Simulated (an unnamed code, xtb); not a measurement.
One start, two levels: H8O2Si3 (intended: SMILES O[Si@@H]([SiH3])O[SiH3]), flat 2D drawing with 0.05 A of noise.

```xyz
13

O      1.9214    -1.2770     0.3685
Si     0.2867    -0.4414     0.2852
Si    -0.4232    -1.5572     1.6930
O      0.7708     0.6342    -1.0534
Si    -0.3643     1.9678    -1.7015
H      2.5990    -0.9196    -0.1614
H     -1.1539     0.2357     0.2030
H     -1.7339    -0.9299     1.5965
H      0.9467    -2.1930     1.7485
H     -0.8665    -2.4748     2.7050
H      0.7688     2.4329    -2.6399
H     -1.4164     1.5584    -0.7532
H     -1.3353     2.9640    -2.2903
```
Charge 0, spin multiplicity 1.

With GFN2-xTB as run in xtb 6.7.1 the first stationary point (very flat minimum (lowest mode 17 cm⁻¹; its symmetry is not resolved)) lies 216.1 kcal/mol below the start; the intended bonds are there; point group C1.

### Question
What does PBE0/def2-TZVP, restricted as run in the unnamed code give from the same start?

### Answer
The same connectivity: the first stationary point (minimum) lies 280.9 kcal/mol below the start; the intended bonds are there; point group C1.
Bonds (Å): O1–Si2 1.642, O1–H6 0.959, Si2–Si3 2.341, Si2–O4 1.636, Si2–H7 1.493, Si3–H8 1.489, Si3–H9 1.488, Si3–H10 1.487, O4–Si5 1.635, Si5–H11 1.484, Si5–H12 1.485, Si5–H13 1.488; angles (°): Si2–O1–H6 118.5, O1–Si2–Si3 106.0, O1–Si2–O4 111.0, O1–Si2–H7 109.8, Si3–Si2–O4 110.0, Si3–Si2–H7 113.2, O4–Si2–H7 106.9, Si2–Si3–H8 109.5, Si2–Si3–H9 110.5, Si2–Si3–H10 110.7, H8–Si3–H9 108.4, H8–Si3–H10 108.7, H9–Si3–H10 109.1, Si2–O4–Si5 149.2 (the first ones only). PBE0: Another start of this set ends 0.37 kcal/mol lower at this level (same bonds; that end against this one: another conformation, O–Si–O–Si torsions 72° against 127°; C1). Bonds are judged by distance (1.2 times the sum of covalent radii, 1.32 for bridging hydrogen, 1.5 where pieces are held stiffly; atoms across a flat four-ring of two O, N, S or halogen bridges, and doubly bridged s-block atoms, are not joined).
